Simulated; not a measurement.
Species: Md. Configuration: [Rn] 5f13 7s1 7p1 (not the ground configuration). All-electron calculation, scalar-relativistic Kohn-Sham, LDA (Slater exchange, Perdew-Wang correlation), spin-polarised, spherical densities, finite nucleus; open shells are filled with parallel spins first (spin-orbit coupling, left out, can overturn this in heavy ions); Fermi nuclear charge, rms radius 5.89 fm (estimated from 0.836 A^(1/3) + 0.57 fm). Program: a radial shooting solver on a logarithmic mesh with Libxc functionals.

Local quantities along the radius. ELF = 1/(1 + alpha^2) is the electron localisation function; alpha = (tau - tau_W)/tau_unif compares the Pauli kinetic energy density with that of the uniform gas (summed over spins). tau is taken from the large components.

```
   r/bohr * ELF (the largest magnitude, 0.999, reaches the edge; | marks zero)
 0.001371 |                                                      *
 0.001622 |                                                      *
 0.001918 |                                                      *
 0.002269 |                                                      *
 0.002706 |                                                      *
 0.003201 |                                                      *
 0.003787 |                                                      *
  0.00448 |                                                     *
 0.005299 |                                                     *
 0.006268 |                                                    *
 0.007475 |                                                  *
 0.008842 |                                             *
  0.01046 |                                    *
  0.01237 |                          *
  0.01464 |                   *
  0.01731 |                  *
  0.02048 |                     *
  0.02442 |                              *
  0.02889 |                                     *
  0.03418 |                                        *
  0.04043 |                                       *
  0.04782 |                                *
  0.05657 |                      *
  0.06746 |                  *
   0.0798 |                        *
   0.0944 |                                  *
   0.1117 |                                      *
   0.1321 |                                *
   0.1563 |                    *
   0.1863 |                  *
   0.2204 |                             *
   0.2607 |                                     *
   0.3084 |                                    *
   0.3649 |                         *
   0.4316 |               *
   0.5147 |                      *
   0.6088 |                                 *
   0.7202 |                                 *
    0.852 |                           *
    1.008 |                        *
    1.192 |                         *
     1.41 |                           *
    1.682 |                          *
    1.989 |                   *
    2.353 |          *
    2.784 |      *
    3.293 |         *
    3.895 |                   *
    4.645 |                           *
    5.495 |                          *
      6.5 |                     *
    7.689 |             *
    9.096 |      *
    10.76 |  *
    12.83 |*
    15.18 *
```

On this mesh the ELF has minima near r = 0.017, 0.067, 0.19, 0.43, 1.0, 2.8 bohr, which separate the shells, and maxima near 0.034 (0.75), 0.11 (0.70), 0.26 (0.70), 0.61 (0.62), 1.4 (0.51), 4.6 (0.51).

Self-consistent cycle (total energy in hartree, residual of the potential): 1: -35587.89526, 1e+01; 2: -35593.27898, 7e+00; 3: -35592.05131, 2e+00; 4: -35591.30868, 3e-01; 5: -35591.29818, 2e-01; 6: -35591.30789, 6e-03; 7: -35591.30893, 3e-03; 8: -35591.30894, 3e-04; 9: -35591.30895, 5e-04; 10: -35591.30895, 1e-04; 11: -35591.30895, 3e-05; 12: -35591.30895, 1e-06; 13: -35591.30895, 1e-07; 14: -35591.30895, 6e-08; 15: -35591.30895, 2e-09.

The calculation behind this took 0.36 s of wall time on one thread of Arm Neoverse V2. The host was shared with other jobs.
